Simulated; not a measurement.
Geometry (Å), basis def2-TZVP:
```xyz
3

Pb     0.13001     0.11681     0.36359
F      0.92458     1.43740    -1.00083
Cl    -1.11658    -1.32443    -1.22394
```

Output of a run of the program:

```
Functional definition: HF
integrals: 0.06 GiB planned
984 factors; integrals over basis functions are off by at most 2.8e-4 eV
mean field: 0.33 GiB planned
mean field evaluation 1: about -20430.7308 eV, gradient 3.8e1 eV
mean field evaluation 2: about -20430.7436 eV, gradient 3.8e1 eV
mean field evaluation 4: about -20433.5842 eV, gradient 2.4e0 eV
mean field evaluation 8: about -20433.6205 eV, gradient 1.1e-1 eV
mean field -20433.62062518 eV, -750.9217075699 hartree, gradient 3.4e-5 eV, S^2 0.000000; 0 other end points of the search recorded, 0 dependent functions left out
the calculation of the forces begins
reference -20433.62062518 eV, -750.9217075699 hartree; 24, 24 occupied and 94, 94 virtual orbitals, 984 factors
relax step   1: F+E_penalty+E_count = -20433.62062518 eV  Δ(F+E_penalty+E_count) = +0.000e0 eV  max|allowed force component| = 5.497e-1 eV/Å  Δτ_max = 0.0000 Å  (38 SCF iters, accepted)
these checks for a lower state are left out or cut short: starts, cluster_reference, orbital_swaps, neighbouring_geometries, increment
integrals: 0.06 GiB planned
984 factors; integrals over basis functions are off by at most 2.5e-4 eV
mean field: 0.33 GiB planned
mean field evaluation 16: about -20433.6379 eV, gradient 4.6e-1 eV
mean field -20433.63825673 eV, -750.9223555173 hartree, gradient 6.2e-5 eV, S^2 0.000000; 0 other end points of the search recorded, 0 dependent functions left out
the calculation of the forces begins
reference -20433.63825673 eV, -750.9223555173 hartree; 24, 24 occupied and 94, 94 virtual orbitals, 984 factors
relax step   2: F+E_penalty+E_count = -20433.63825673 eV  Δ(F+E_penalty+E_count) = -1.763e-2 eV  max|allowed force component| = 1.377e-1 eV/Å  Δτ_max = 0.0568 Å  (38 SCF iters, accepted)
these checks for a lower state are left out or cut short: starts, cluster_reference, orbital_swaps, neighbouring_geometries, increment
integrals: 0.06 GiB planned
984 factors; integrals over basis functions are off by at most 2.5e-4 eV
mean field: 0.33 GiB planned
mean field -20433.63923321 eV, -750.9223914024 hartree, gradient 6.5e-5 eV, S^2 0.000000; 0 other end points of the search recorded, 0 dependent functions left out
the calculation of the forces begins
reference -20433.63923321 eV, -750.9223914024 hartree; 24, 24 occupied and 94, 94 virtual orbitals, 984 factors
relax step   3: F+E_penalty+E_count = -20433.63923321 eV  Δ(F+E_penalty+E_count) = -9.765e-4 eV  max|allowed force component| = 7.077e-3 eV/Å  Δτ_max = 0.0099 Å  (39 SCF iters, accepted)
these checks for a lower state are left out or cut short: starts, cluster_reference, orbital_swaps, neighbouring_geometries, increment
integrals: 0.06 GiB planned
984 factors; integrals over basis functions are off by at most 2.5e-4 eV
mean field: 0.33 GiB planned
mean field evaluation 32: about -20433.6392 eV, gradient 3.0e-5 eV
mean field -20433.63923679 eV, -750.9223915341 hartree, gradient 1.3e-5 eV, S^2 0.000000; 0 other end points of the search recorded, 0 dependent functions left out
the calculation of the forces begins
reference -20433.63923679 eV, -750.9223915341 hartree; 24, 24 occupied and 94, 94 virtual orbitals, 984 factors
relax step   4: F+E_penalty+E_count = -20433.63923679 eV  Δ(F+E_penalty+E_count) = -3.582e-6 eV  max|allowed force component| = 3.216e-3 eV/Å  Δτ_max = 0.0016 Å  (30 SCF iters, accepted)
these checks for a lower state are left out or cut short: starts, cluster_reference, orbital_swaps, neighbouring_geometries, increment
integrals: 0.06 GiB planned
984 factors; integrals over basis functions are off by at most 2.5e-4 eV
mean field: 0.33 GiB planned
mean field -20433.63923807 eV, -750.9223915809 hartree, gradient 9.0e-6 eV, S^2 0.000000; 0 other end points of the search recorded, 0 dependent functions left out
the calculation of the forces begins
reference -20433.63923807 eV, -750.9223915809 hartree; 24, 24 occupied and 94, 94 virtual orbitals, 984 factors
relax step   5: F+E_penalty+E_count = -20433.63923807 eV  Δ(F+E_penalty+E_count) = -1.273e-6 eV  max|allowed force component| = 8.047e-5 eV/Å  Δτ_max = 0.0006 Å  (29 SCF iters, accepted)
integrals: 0.06 GiB planned
984 factors; integrals over basis functions are off by at most 2.5e-4 eV
mean field: 0.33 GiB planned
mean field -20433.63923807 eV, -750.9223915809 hartree, gradient 9.0e-6 eV, S^2 0.000000; 1 other end points of the search recorded, 0 dependent functions left out
the calculation of the forces begins
reference -20433.63923807 eV, -750.9223915809 hartree; 24, 24 occupied and 94, 94 virtual orbitals, 984 factors
Total energy: -20433.63923807 eV, -750.9223915809 hartree
Atom 0 at     0.136776     0.125395     0.367731 Å, force     0.000054     0.000080    -0.000035 eV/Å
Atom 1 at     0.895838     1.398013    -1.000970 Å, force    -0.000045    -0.000072     0.000060 eV/Å
Atom 2 at    -1.094608    -1.293618    -1.227939 Å, force    -0.000009    -0.000008    -0.000025 eV/Å
Dipole moment:     0.126548    -0.010546     1.088471 e Å
```

Q: Write an input that produces this run.

A: One answer among several that fit: 
Input:
```yaml
crystal:
  periodic: [false, false, false]
  atoms:
    - {symbol: Pb, position_ang: [0.13000773, 0.11681250, 0.36359047]}
    - {symbol: F, position_ang: [0.92457549, 1.43740443, -1.00083118]}
    - {symbol: Cl, position_ang: [-1.11657722, -1.32442733, -1.22393751]}
basis:
  gaussian:
    orbitals: def2-TZVP
hamiltonian:
  xc: {name: HF}
relax: {f_tol: 0.003, max_steps: 100}
```
